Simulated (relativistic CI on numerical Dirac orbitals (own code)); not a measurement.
## Level scheme of Ds XLIII

Method of calculation: Dirac-Coulomb-Breit CI, KLI orbitals optimised for each configuration, model QED (radiative potential, 1s self-energy scaled to tabulated hydrogen-like ionisation energies), unscaled Slater integrals (own radial code, finite nucleus).

Configuration list (outside the closed core [Kr] 4d10): 4f¹⁴5s²5p⁶, 4f¹⁴5s²5p⁵5d, 4f¹⁴5s²5p⁵5f, 4f¹⁴5s5p⁶5d, 4f¹⁴5s²5p⁵5g, 4f¹⁴5s5p⁶5f, 4f¹⁴5s²5p⁵6s, 4f¹⁴5s5p⁶5g, 4f¹⁴5s²5p⁵6p, 4f¹⁴5s²5p⁵6d, 4f¹⁴5s5p⁶6s, 4f¹³5s²5p⁶5d, 4f¹⁴5s²5p⁵6f, 4f¹⁴5s5p⁶6p, 4f¹⁴5p⁶5d5f, 4f¹⁴5p⁶5d², 4f¹⁴5p⁵5d³, 4f¹⁴5p⁵5d²5f, 4f¹⁴5p⁵5d²5g, 4f¹⁴5p⁵5d²6s, 4f¹⁴5p⁶5f², 4f¹⁴5p⁵5d5f², 4f¹⁴5p⁵5f³, 4f¹⁴5p⁵5f²5g, 4f¹⁴5p⁵5f²6s, 4f¹⁴5p⁶5g², 4f¹⁴5p⁵5d5g², 4f¹⁴5p⁵5f5g², 4f¹⁴5p⁵5g³, 4f¹⁴5p⁵5g²6s. Double excitations out of closed p, d and f shells are left out; levels of such configurations are missing from the list, as are those of other unlisted configurations, and high levels can miss mixing partners. These lack a partner that the ground configuration has and come out too high: 4f¹⁴5s²5p⁵6p, 4f¹⁴5s²5p⁵6d, 4f¹³5s²5p⁶5d, 4f¹⁴5s²5p⁵6f.

```csv
No.,Configuration,Term,J,E (eV),%,Next component (%),Landé g,Lifetime (s)
1,4f¹⁴5s²5p⁶,¹S,0,0.000,100,,,
2,4f¹⁴5s²5p⁵5d,³P°,0,154.547,100,,,
3,4f¹⁴5s²5p⁵5d,³P°,1,159.522,67,32 ³D°,1.168,4.55e-11
4,4f¹⁴5s²5p⁵5d,³F°,3,161.254,55,37 ¹F°,1.066,1.11e-02
5,4f¹⁴5s²5p⁵5d,³D°,2,162.405,54,19 ³F°,1.071,7.04e-03
6,4f¹⁴5s²5p⁵5d,³F°,4,195.913,100,,1.246,4.14e-06
7,4f¹⁴5s²5p⁵5d,¹D°,2,198.140,47,42 ³P°,1.202,2.81e-06
8,4f¹⁴5s²5p⁵5d,³D°,3,202.705,70,28 ¹F°,1.230,2.70e-06
9,4f¹⁴5s²5p⁵5d,¹P°,1,218.985,57,23 ³D°,0.982,4.41e-13
10,4f¹⁴5s²5p⁵5d,³F°,2,388.517,74,21 ¹D°,0.763,6.84e-09
11,4f¹⁴5s²5p⁵5f,³D,1,400.088,99,1 4f¹⁴5s5p⁶5d ³D,0.496,7.28e-13
12,4f¹⁴5s²5p⁵5d,³D°,1,403.595,45,42 ¹P°,0.838,1.23e-13
13,4f¹⁴5s²5p⁵5f,³D,2,404.929,65,34 ³F,0.992,6.62e-13
14,4f¹⁴5s²5p⁵5f,³G,4,405.967,56,40 ¹G,1.035,5.78e-13
15,4f¹⁴5s²5p⁵5f,³F,3,408.325,53,22 ³G,1.007,5.63e-13
16,4f¹⁴5s²5p⁵5f,³G,5,413.861,100,,1.196,7.73e-13
17,4f¹⁴5s²5p⁵5f,¹F,3,416.257,47,40 ³D,1.128,8.08e-13
18,4f¹⁴5s²5p⁵5f,³F,4,419.723,70,27 ¹G,1.173,7.52e-13
19,4f¹⁴5s²5p⁵5f,¹D,2,422.844,64,22 ³F,0.948,8.56e-13
20,4f¹⁴5s²5p⁵5d,³P°,2,427.294,46,37 ³D°,1.280,6.63e-09
21,4f¹⁴5s²5p⁵5d,³F°,3,429.144,43,34 ¹F°,1.107,6.64e-09
22,4f¹⁴5s²5p⁵6s,³P°,2,491.335,100,,1.496,1.19e-09
23,4f¹⁴5s²5p⁵6s,¹P°,1,493.605,66,34 ³P°,1.164,2.02e-13
24,4f¹⁴5s5p⁶5d,³D,1,509.316,99,1 4f¹⁴5s²5p⁵5f ³D,0.495,1.39e-13
25,4f¹⁴5s5p⁶5d,³D,2,511.512,68,31 ¹D,1.108,1.58e-13
26,4f¹⁴5s5p⁶5d,³D,3,545.554,98,1 4f¹⁴5s²5p⁵5f ³F,1.325,1.61e-13
27,4f¹⁴5s²5p⁵6p,³P,1,546.084,49,32 ³S,1.513,2.72e-13
28,4f¹⁴5s²5p⁵6p,³D,2,547.023,50,33 ¹D,1.159,2.60e-13
29,4f¹⁴5s5p⁶5d,¹D,2,551.882,68,30 ³D,1.048,1.62e-13
30,4f¹⁴5s²5p⁵5g,³F°,2,609.596,99,1 4f¹⁴5s5p⁶5f ³F°,0.664,1.04e-12
31,4f¹⁴5s²5p⁵5g,³F°,3,612.586,75,19 ³G°,1.013,1.06e-12
32,4f¹⁴5s²5p⁵5g,³H°,5,613.505,55,42 ¹H°,1.021,9.49e-13
33,4f¹⁴5s²5p⁵5g,³H°,6,613.511,100,,1.164,1.06e-12
34,4f¹⁴5s²5p⁵5g,³G°,4,616.175,55,37 ³F°,1.107,1.02e-12
35,4f¹⁴5s²5p⁵5g,¹G°,4,617.118,61,23 ³H°,0.972,9.62e-13
36,4f¹⁴5s²5p⁵5g,³G°,5,619.076,69,25 ¹H°,1.138,1.03e-12
37,4f¹⁴5s²5p⁵5g,¹F°,3,619.385,60,39 ³G°,0.901,1.07e-12
38,4f¹⁴5s²5p⁵5f,³G,3,634.898,73,19 ¹F,0.822,5.76e-13
39,4f¹⁴5s²5p⁵5f,³F,2,640.795,44,35 ¹D,0.886,5.47e-13
40,4f¹⁴5s²5p⁵5f,³D,3,646.425,53,30 ³F,1.199,6.26e-13
41,4f¹⁴5s²5p⁵5f,³G,4,646.632,41,34 ¹G,1.080,7.77e-13
42,4f¹⁴5s²5p⁵6p,¹P,1,649.654,55,36 ³S,1.321,2.95e-13
43,4f¹⁴5s²5p⁵6p,³D,3,649.814,100,,1.330,2.92e-13
44,4f¹⁴5s²5p⁵6p,³P,2,652.654,67,33 ¹D,1.330,2.90e-13
45,4f¹⁴5s²5p⁵6p,¹S,0,658.216,63,37 ³P,,3.16e-13
46,4f¹⁴5s²5p⁵6s,³P°,0,720.727,91,9 4f¹⁴5s²5p⁵6d ³P°,,6.06e-12
47,4f¹⁴5s²5p⁵6s,³P°,1,722.429,64,33 ¹P°,1.323,7.51e-13
48,4f¹⁴5s²5p⁵6d,³P°,0,732.837,91,9 4f¹⁴5s²5p⁵6s ³P°,,4.70e-13
49,4f¹⁴5s²5p⁵6d,³P°,1,734.433,59,35 ³D°,1.127,3.60e-13
50,4f¹⁴5s²5p⁵6d,³F°,3,734.598,53,41 ¹F°,1.061,4.13e-13
51,4f¹⁴5s²5p⁵6d,³D°,2,736.177,54,18 ³F°,1.074,4.18e-13
52,4f¹⁴5s²5p⁵6d,³F°,4,752.486,99,1 4f¹⁴5s5p⁶5f ³F°,1.247,5.69e-13
53,4f¹⁴5s²5p⁵6d,¹D°,2,753.530,47,40 ³P°,1.183,6.03e-13
54,4f¹⁴5s²5p⁵6d,¹P°,1,754.287,63,23 ³P°,1.042,3.24e-13
55,4f¹⁴5s5p⁶5f,³F°,2,755.077,96,2 4f¹⁴5s²5p⁵6d ¹D°,0.679,1.31e-13
56,4f¹⁴5s²5p⁵6d,³D°,3,755.184,57,22 ¹F°,1.200,4.07e-13
57,4f¹⁴5s5p⁶5f,³F°,3,755.703,59,21 ¹F°,1.093,1.52e-13
58,4f¹⁴5s5p⁶5f,³F°,4,763.824,97,1 4f¹⁴5s²5p⁵6d ³F°,1.244,1.46e-13
59,4f¹⁴5s5p⁶5f,¹F°,3,767.850,74,26 ³F°,1.018,1.34e-13
60,4f¹⁴5s²5p⁵6p,³D,1,776.858,73,23 ¹P,0.662,2.74e-13
61,4f¹⁴5s²5p⁵6p,³P,0,783.198,63,37 ¹S,,2.87e-13
62,4f¹³5s²5p⁶5d,³P°,2,803.764,61,30 ³D°,1.333,2.19e-09
63,4f¹³5s²5p⁶5d,³H°,5,805.662,50,40 ¹H°,1.029,1.41e-09
64,4f¹³5s²5p⁶5d,³F°,3,807.745,43,39 ³D°,1.141,6.93e-10
65,4f¹³5s²5p⁶5d,³G°,4,808.816,45,25 ³F°,1.067,5.67e-10
66,4f¹³5s²5p⁶5d,³H°,4,837.659,76,9 ¹G°,0.832,8.95e-12
67,4f¹³5s²5p⁶5d,³D°,1,839.045,48,46 ³P°,0.977,1.61e-12
68,4f¹³5s²5p⁶5d,³F°,2,840.024,59,25 ¹D°,0.845,1.61e-09
69,4f¹⁴5s5p⁶6s,³S,1,840.893,98,1 4f¹⁴5s²5p⁵6p ³P,1.979,1.59e-13
70,4f¹³5s²5p⁶5d,³G°,3,842.444,71,19 ¹F°,0.838,7.26e-10
```

Energies count from the lowest computed level; ° marks odd parity; lifetimes are radiative, by E1, M1, E2, M2, E3 decay to levels of this space only; some are left blank where a channel outside the calculation adds to the decay or the decay crosses a small, uncertain gap.

The mean weight of the leading LS term, summed over parents, in these 70 levels is 68 %, and that of the leading jj configuration (from the same eigenvectors) 95 %, so jj coupling describes them better and the LS labels are nominal.

At this charge energies of transitions that change n are usually good to better than 1 %, and those within a shell (Δn = 0) to a few per cent.

LS names give the leading component of a level, which can be under half, so a name can repeat, a term be missing and a line seem to break the LS rules.

The run behind this needed 6.7 s of wall time on one thread of Arm Neoverse V2. The host was shared, so the time is rough.
